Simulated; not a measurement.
Reactions of C₃H₄BrNO, SMILES `CC(=O)C(=N)Br`.

Calculated with an electronic-structure code (gas phase, PBE0-D4/def2-TZVP geometries, no zero-point term in ΔE). CBS: MP2 limit from def2 TZ/QZ plus the TZ coupled-cluster correction, frozen cores. This one scheme is used for every species. Functionals use def2-TZVPP. Elements past krypton have def2 core potentials. For Br, I, Te outer-core shells are correlated without core-valence functions, which leaves a few kJ/mol of doubt a bond. Scalar relativity is left out up to krypton. One conformer a species, not always the lowest.

```tsv
reaction	ωB97X-V (kJ/mol)	HF/CBS(def2) (kJ/mol)	CCSD(T)/CBS(def2) (kJ/mol)
`CC(=O)C(=N)Br` + HI → `CC(=O)I` + `N=CBr`	12	15	6
`CC(=O)C(=N)Br` + `O[SiH](O)S` → `CS[SiH](O)O` + `N=C(Br)C=O`	44	43	42
`CC(=O)C(=N)Br` + HCl → `N=C(Cl)Br` + acetaldehyde	55	56	60
`CC(=O)C(=N)Br` + `[SiH3][TeH]` → `CC(=O)[Te][SiH3]` + `N=CBr`	15	24	7
`CC(=O)C(=N)Br` + `B[CH2][AlH2]` → `CB[CH2][AlH2]` + `N=C(Br)C=O`	-13	-14	-15
```

Largest T1 diagnostic: 0.015, for `CC(=O)[Te][SiH3]`.

Wall-clock times of runs on species here (2 to 12 atoms): PBE0-D4/def2-TZVPP single point (14 runs), 0.2 to 6 s each; PBE0-D4/def2-TZVP vibrational analysis (12 runs), 1.5 s to 3.8 min each. They ran on 2 to 4 threads of various AMD EPYC and Arm Neoverse processors (where recorded). Some hosts were shared, and the program was a development build.
